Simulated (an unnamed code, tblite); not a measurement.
Forces on cis-Ru(SiMe3)2(CO)4 (C₁₀H₁₈O₄RuSi₂) at its PBE-D4/def2-SVP geometry. Total charge 0; singlet.

In the def2 sets Ru takes a core potential; there is no spin–orbit coupling. The xTB rows come from tblite. Single mean-field runs in def2-TZVP are fitted with def2-universal-jkfit.

GFN1-xTB (tblite), largest force 2.15 eV/Å:

```xyz
35
positions Å, forces eV/Å
C    -1.540    1.918    1.673   -0.220    0.076    0.118
C     1.391    2.814    1.751    0.168    0.196    0.125
C     0.039    2.370   -0.931   -0.024    0.174   -0.233
C     1.651   -2.623    0.941    0.517   -1.559   -0.149
C     0.400   -0.968   -2.759    0.084    0.028   -0.242
C    -0.680   -3.345   -1.160   -0.056   -0.280   -0.031
C    -2.195   -0.711   -1.118   -0.277    0.067   -0.054
C     1.933   -0.257    2.583    0.726    0.571    1.376
C    -0.715   -1.152    1.784   -0.910   -0.190    0.371
C     2.211   -0.053   -0.309    0.602    0.444   -0.667
O     2.066   -3.704    0.924   -0.750    2.005    0.055
O     2.485    0.049    3.554   -1.014   -0.595   -1.795
O    -1.760   -1.358    2.245    1.691    0.343   -0.771
O     2.923    0.422   -1.093   -1.179   -0.759    1.268
Ru    0.999   -0.804    0.982    0.067   -0.065    0.065
Si    0.153    1.692    0.842    0.305   -0.784    0.027
Si   -0.445   -1.458   -1.129    0.430    0.197    0.698
H    -1.826    2.990    1.615   -0.091   -0.465    0.138
H    -1.509    1.632    2.743   -0.230    0.168   -0.399
H    -2.337    1.324    1.184    0.170    0.327    0.345
H     1.453    2.582    2.833    0.120    0.254   -0.405
H     2.411    2.725    1.324   -0.335    0.194    0.316
H     1.072    3.873    1.648    0.306   -0.356    0.164
H     1.025    2.362   -1.438   -0.480    0.095    0.034
H    -0.678    1.814   -1.566    0.348    0.399    0.088
H    -0.305    3.425   -0.879    0.140   -0.385   -0.262
H    -0.242   -1.295   -3.604    0.410    0.214    0.173
H     1.385   -1.464   -2.869   -0.358    0.294   -0.156
H     0.555    0.124   -2.849    0.031   -0.473   -0.174
H     0.281   -3.884   -1.283   -0.489    0.023    0.050
H    -1.162   -3.713   -0.231    0.193   -0.063   -0.456
H    -1.335   -3.620   -2.014    0.278   -0.109    0.398
H    -2.787   -1.070   -0.252    0.068    0.250   -0.416
H    -2.198    0.396   -1.099   -0.246   -0.480   -0.023
H    -2.719   -1.034   -2.043    0.004    0.245    0.422
```

GFN2-xTB (tblite), largest force 1.60 eV/Å:

```
C -0.857 0.365 0.394
C 0.528 0.771 0.405
C -0.141 0.613 -0.802
C 0.353 -0.788 0.010
C 0.248 0.128 -0.970
C -0.260 -0.966 -0.198
C -0.956 0.248 -0.240
C 0.413 0.180 0.742
C -0.329 -0.290 0.545
C 0.667 0.027 -0.217
O -0.565 1.497 0.040
O -0.757 -0.441 -1.343
O 1.076 0.240 -0.556
O -0.815 -0.456 0.811
Ru -0.347 0.275 -0.336
Si 0.426 -1.421 0.019
Si 0.789 0.445 1.177
H 0.043 -0.725 0.117
H -0.101 0.213 -0.668
H 0.468 0.428 0.363
H 0.001 0.222 -0.671
H -0.610 0.115 0.323
H 0.326 -0.634 0.156
H -0.670 0.052 0.270
H 0.497 0.423 0.364
H 0.237 -0.645 -0.200
H 0.527 0.272 0.434
H -0.619 0.344 -0.012
H -0.081 -0.726 -0.015
H -0.651 0.268 0.058
H 0.300 0.151 -0.612
H 0.436 0.025 0.586
H 0.313 0.262 -0.597
H -0.078 -0.746 -0.014
H 0.189 0.275 0.635
```

PBE-D4/def2-TZVP (unnamed code), largest force 0.57 eV/Å:

```
C -0.125 0.014 0.063
C 0.091 0.082 0.073
C -0.011 0.036 -0.139
C 0.183 -0.502 -0.003
C 0.064 0.033 -0.119
C -0.012 -0.142 -0.001
C -0.127 0.071 0.014
C 0.263 0.147 0.443
C -0.463 -0.094 0.201
C 0.314 0.220 -0.345
O -0.193 0.521 0.008
O -0.268 -0.154 -0.464
O 0.510 0.097 -0.218
O -0.342 -0.237 0.383
Ru -0.005 0.000 -0.010
Si -0.041 0.191 0.009
Si -0.101 -0.075 -0.149
H 0.074 -0.271 0.014
H -0.013 0.077 -0.283
H 0.210 0.163 0.133
H -0.015 0.068 -0.292
H -0.267 0.027 0.118
H 0.081 -0.271 0.024
H -0.266 0.011 0.134
H 0.201 0.158 0.168
H 0.086 -0.263 -0.010
H 0.162 0.082 0.214
H -0.259 0.133 0.025
H -0.041 -0.292 0.019
H -0.263 0.141 0.032
H 0.127 0.091 -0.247
H 0.165 0.073 0.220
H 0.152 0.095 -0.240
H -0.008 -0.308 -0.006
H 0.134 0.080 0.231
```

Wall time with 35 atoms in the input: PBE-D4/def2-TZVP single point in the unnamed code, 5.5 s on one NVIDIA H100 GPU, with 2 threads of AMD EPYC 7R13. The hosts and some GPUs were shared, and the unnamed code was a development build.
